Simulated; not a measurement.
Reaction (formal exchange of groups at the Si–N bond): `CC(C)(C)N[Si](F)(F)F` + `F[SiH2]F` → `F[SiH](F)[Si](F)(F)F` + `CC(C)(C)N`

Program: an electronic-structure code. Geometries: PBE0-D4/def2-TZVP. ΔE: electronic, gas phase. CBS: MP2 limit from def2 TZ/QZ plus the TZ coupled-cluster correction, frozen cores. This one scheme is used for every species. Functionals use def2-TZVPP. HSE06 is defined as in plane-wave codes. One conformer a species, not always the lowest.

```
               species  HSE06 energy (Eh)
`CC(C)(C)N[Si](F)(F)F`         -802.01047
            `F[SiH2]F`         -490.27679
`F[SiH](F)[Si](F)(F)F`        -1078.63932
           `CC(C)(C)N`         -213.61240
```

Problem. Work out ΔE.

Solution. ΔE = (-1078.63932) + (-213.61240) − (-802.01047) − (-490.27679) = 0.03554 Eh = +22.3 kcal/mol. CCSD(T)/CBS gives +26.5 kcal/mol.

Largest T1 diagnostic among the species: 0.013.

From BLYP to BHLYP (50 % exact exchange), in def2-TZVPP and without D4, ΔE moves by +6.4 kcal/mol. At CCSD(T), def2-SVP lies +2.6 kcal/mol from the extrapolated value and def2-TZVPP +0.5 kcal/mol.

Wall-clock times of runs on species here: CCSD(T)/def2-TZVPP single point (4 runs), 1.7 s to 10 min each. They ran on 4 to 5 threads of various AMD EPYC and Arm Neoverse processors (where recorded), plus one NVIDIA H100 GPU for one of the runs. Some shared hosts and GPUs; development build.
